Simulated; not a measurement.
All-electron atom: the holmium ion Ho52+ in [Ne] 3s2 3p3. Calculated with a radial shooting solver on a logarithmic mesh with Libxc functionals: scalar-relativistic Kohn-Sham, PBE, spin-polarised, spherical densities, finite nucleus; open shells are filled with parallel spins first (spin-orbit coupling, left out, can overturn this in heavy ions); Fermi nuclear charge, rms radius 5.2022 fm.

Unscreened Slater integrals over Kohn-Sham orbitals (eV). They are taken over the spin-up orbitals.

\begin{tabular}{lr}
integral & value \\ \hline
F0(3p,3p) & 118.99 \\
F2(3p,3p) & 59.568 \\
F0(3p,3s) & 117.27 \\
G1(3p,3s) & 75.764 \\
F0(3p,2p) & 157.27 \\
F2(3p,2p) & 40.780 \\
G0(3p,2p) & 16.308 \\
G2(3p,2p) & 18.078 \\
F0(3p,2s) & 152.82 \\
G1(3p,2s) & 12.917 \\
F0(3s,3s) & 115.95 \\
F0(3s,2p) & 151.64 \\
G1(3s,2p) & 15.960 \\
F0(3s,2s) & 148.66 \\
G0(3s,2s) & 12.842 \\
F0(2p,2p) & 322.11 \\
F2(2p,2p) & 152.73 \\
F0(2p,2s) & 297.92 \\
G1(2p,2s) & 169.92 \\
F0(2s,2s) & 282.72 \\
\end{tabular}

Derived for the open shells (J is the average intra-shell exchange parameter used in DFT+U). 3p: J = F2/5 = 11.91 eV.

Time and hardware: the calculation behind this took 0.13 s on one thread (processor not recorded).
